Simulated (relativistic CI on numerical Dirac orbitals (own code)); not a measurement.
Method of calculation: Dirac-Coulomb-Breit CI, orbitals from a KLI potential per configuration, model QED, unscaled Slater integrals (own radial code, finite nucleus).

The strongest absorption lines from the ground level of an ion, among the configurations computed and to levels below about 11900 eV (vacuum wavelength in Å, gf): 1.0466 (0.027), 1.0639 (0.031), 1.1910 (0.051), 1.2310 (0.071), 1.6014 (0.13), 1.7547 (0.27), 6.4610 (0.95), 47.001 (0.056).

(1) Which ion is it?
A. Fl¹⁰³⁺
B. Bh⁹⁶⁺
C. Fm⁸⁹⁺
D. Fm⁸⁷⁺

Answers

(1) C. Fm⁸⁹⁺ has 11 electrons and the ground level 3s 2S_1/2; the strongest line goes to 3p 2P°_3/2. The pattern of lines fixes the number of electrons, and along that sequence the line energies rise steadily with the charge (about as its square where n changes within one kind of shell, about linearly where n is kept but much faster in heavy ions where fine structure, which grows about as Z⁴, sets the gap, and irregularly where shells cross), which fixes Z. Configurations outside the model, such as inner-shell arrays, can give stronger lines. At this charge energies of transitions that change n are usually good to better than 1 %, and those within a shell (Δn = 0) to a few per cent.

The run behind this took 0.88 s on one thread (processor not recorded).
